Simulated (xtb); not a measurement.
C$_{2}$H$_{4}$N, charge +1, singlet, at a GFN2-xTB geometry.

Here is a job for xtb.
```
$ xtb mol.xyz --gfn 2 --chrg 1 --gbsa chcl3 --json

# file mol.xyz
7

C     -1.20928336     0.04360792    -0.25940828
C      0.14519314    -0.00523580     0.03114597
N      1.26727056    -0.04569899     0.27184735
H     -1.49115001    -0.80869085    -0.88716666
H     -1.44702356     0.96974746    -0.79390591
H     -1.79477188     0.00961794     0.66578923
H      2.24659284    -0.08101429     0.48192575
```

Task: What HOMO-LUMO gap does xtb with GFN2-xTB with GBSA(chcl3) give?

Result: 6.07 eV

Task: What partial charges in atom order does GFN2-xTB with GBSA(chcl3) give?

Result: C1 -0.14, C2 0.21, N3 0.02, H4 0.20, H5 0.20, H6 0.20, H7 0.31

Task: Give the total energy at the level GFN2-xTB with GBSA(chcl3).

Result: -8.8280 Eh
